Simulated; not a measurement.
Sg II, 105 electrons, occupied as [Rn] 5f14 6d3 7s2.

Method: non-relativistic Kohn-Sham, PBE, spin-polarised, spherical densities, point nucleus; open shells are filled with parallel spins first (spin-orbit coupling, left out, can overturn this in heavy ions); relativity is left out, which matters for an element this heavy; computed with a radial shooting solver on a logarithmic mesh with Libxc functionals.

Energy parts (hartree):
total: -35929.4278
kinetic: 35923.2062
electron-nucleus: -85198.8238
Hartree: 13895.6393
exchange-correlation: -549.4496

Orbitals (lengths in bohr, moments of r in powers of bohr; r(max) is where P^2 peaks; r(90%) holds 90 % of the orbital's charge):
| orbital | occ. | eigenvalue (hartree) | r(90%) | <1/r> | r(max) |
|---|---|---|---|---|---|
| 1s down | 1 | -4954.737 | 0.0253 | 105.4 | 0.009468 |
| 1s up | 1 | -4954.737 | 0.0253 | 105.4 | 0.009468 |
| 2s up | 1 | -884.6792 | 0.0907 | 25.15 | 0.05103 |
| 2s down | 1 | -884.6758 | 0.0907 | 25.15 | 0.05103 |
| 2p up | 3 | -860.0202 | 0.0804 | 25.21 | 0.03942 |
| 2p down | 3 | -860.0176 | 0.0804 | 25.21 | 0.03942 |
| 3s up | 1 | -233.8225 | 0.212 | 10.03 | 0.1367 |
| 3s down | 1 | -233.8214 | 0.212 | 10.03 | 0.1367 |
| 3p up | 3 | -221.3701 | 0.205 | 10.01 | 0.1277 |
| 3p down | 3 | -221.3691 | 0.205 | 10.01 | 0.1277 |
| 3d up | 5 | -198.0947 | 0.183 | 9.975 | 0.09893 |
| 3d down | 5 | -198.0928 | 0.183 | 9.975 | 0.09893 |
| 4s up | 1 | -63.79640 | 0.431 | 4.675 | 0.2927 |
| 4s down | 1 | -63.79458 | 0.431 | 4.675 | 0.2927 |
| 4p up | 3 | -57.75640 | 0.432 | 4.607 | 0.2883 |
| 4p down | 3 | -57.75440 | 0.432 | 4.607 | 0.2883 |
| 4d up | 5 | -46.41755 | 0.430 | 4.477 | 0.2743 |
| 4d down | 5 | -46.41504 | 0.430 | 4.477 | 0.2743 |
| 4f up | 7 | -30.48192 | 0.414 | 4.288 | 0.2265 |
| 4f down | 7 | -30.47956 | 0.414 | 4.288 | 0.2265 |
| 5s up | 1 | -14.83068 | 0.849 | 2.266 | 0.5802 |
| 5s down | 1 | -14.82620 | 0.849 | 2.265 | 0.5802 |
| 5p up | 3 | -12.27460 | 0.880 | 2.180 | 0.5912 |
| 5p down | 3 | -12.27022 | 0.880 | 2.180 | 0.5913 |
| 5d up | 5 | -7.67631 | 0.962 | 1.992 | 0.6163 |
| 5d down | 5 | -7.67154 | 0.961 | 1.992 | 0.6163 |
| 6s up | 1 | -2.44685 | 1.89 | 0.9704 | 1.218 |
| 6s down | 1 | -2.39611 | 1.87 | 0.9778 | 1.212 |
| 5f up | 7 | -1.99877 | 1.25 | 1.593 | 0.6804 |
| 5f down | 7 | -1.98757 | 1.24 | 1.598 | 0.6802 |
| 6p up | 3 | -1.68952 | 2.11 | 0.8725 | 1.313 |
| 6p down | 3 | -1.63010 | 2.10 | 0.8796 | 1.306 |
| 6d up | 3 | -0.57909 | 3.03 | 0.6320 | 1.648 |
| 6d down | 0 | -0.51226 | 3.12 | 0.6259 | 1.639 |
| 7s up | 1 | -0.41424 | 4.82 | 0.3705 | 2.984 |
| 7s down | 1 | -0.38348 | 5.00 | 0.3554 | 3.072 |

The highest occupied level is 7s down at -10.435 eV. The configuration is held as typed, so some empty levels lie below it. The electron density at the nucleus is 8.638e+05 e/bohr^3. The density falls to 0.001 e/bohr^3 at r = 4.80 bohr. The spin density at the nucleus is -0.624 e/bohr^3 (1s -0.015, 2s -0.076, 3s -0.100, 4s 0.007, 5s 0.269, 6s -3.238, 7s 2.529). Summed over all electrons, <r^2> = 81.18 bohr^2, which gives a Langevin (diamagnetic) susceptibility term of -64.3 x 10^-6 cm^3/mol. For comparison, the ionisation energy in NIST's Atomic Spectra Database is 17.1 eV (semi-empirical). In exact Kohn-Sham theory the highest level is minus the ionisation energy, but local and semilocal functionals leave it too shallow, through self-interaction and a potential that decays too fast; potentials with the right tail come closer. Spin moment in Bohr magnetons: 3. Virial ratio -V/T = 2.00017.

Run time: the calculation behind this took 0.27 s of wall time on one thread (processor not recorded).
